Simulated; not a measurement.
Reactions of C2H7ClGe, SMILES `ClC[CH2][GeH3]`.

Computed with an electronic-structure code on PBE0-D4/def2-TZVP structures; ΔE is electronic, products minus reactants. CCSD(T)/CBS adds triple-zeta CCSD(T) − MP2 to the extrapolated MP2 energy (def2 sets, frozen cores). This one scheme is used for every species, atoms too. No spin–orbit coupling; open shells (•) take unrestricted orbitals. Spin–orbit coupling would lower the free atoms: a little for Cl. Bonds to Ge are less sure, by a few kJ/mol each and by 10 to 20 or more in all where they break to atoms, as the def2 sets lack core-valence functions. Scalar relativity is left out up to krypton. Each species was taken in one conformer, which may not be the lowest.

(1) Order these by ΔE at CCSD(T)/CBS, lowest first. (Estimate.)
A. `ClC[CH2][GeH3]` → `CCCl` + `[GeH2]`
B. `ClC[CH2][GeH3]` + `C=N` → `C=N[CH2][GeH3]` + `CCl`
C. `ClC[CH2][GeH3]` + HCl → `[Cl][GeH3]` + `CCCl`
D. `ClC[CH2][GeH3]` → `Cl[CH2][GeH3]` + `[CH2]` (triplet)
E. `ClC[CH2][GeH3]` + `OC(O)F` → `OC(F)[O][GeH3]` + `CCCl`
F. `ClC[CH2][GeH3]` → `[CH2][CH2][GeH3]`• + Cl•
G. `ClC[CH2][GeH3]` + `C#C` → `C#CC[CH2][GeH3]` + HCl

Largest T1 diagnostic: 0.013, for `C#C`.

Answers

(1) C (-86.2 kJ/mol), E (-50.6 kJ/mol), G (-37.6 kJ/mol), B (+22.1 kJ/mol), A (+151.3 kJ/mol), F (+360.1 kJ/mol), D (+445.9 kJ/mol).

Wall times of runs on species here (2 to 13 atoms): PBE0-D4/def2-TZVP relaxation (15 runs), 0.65 to 36 s each on 2 to 4 threads, plus one NVIDIA H100 GPU for one of the runs; PBE0-D4/def2-TZVP vibrational analysis (12 runs), 1.5 s to 2.3 min each on 2 to 4 threads. They ran on various AMD EPYC and Arm Neoverse processors (where recorded). Some hosts and some GPUs were shared, and the program was a development build.
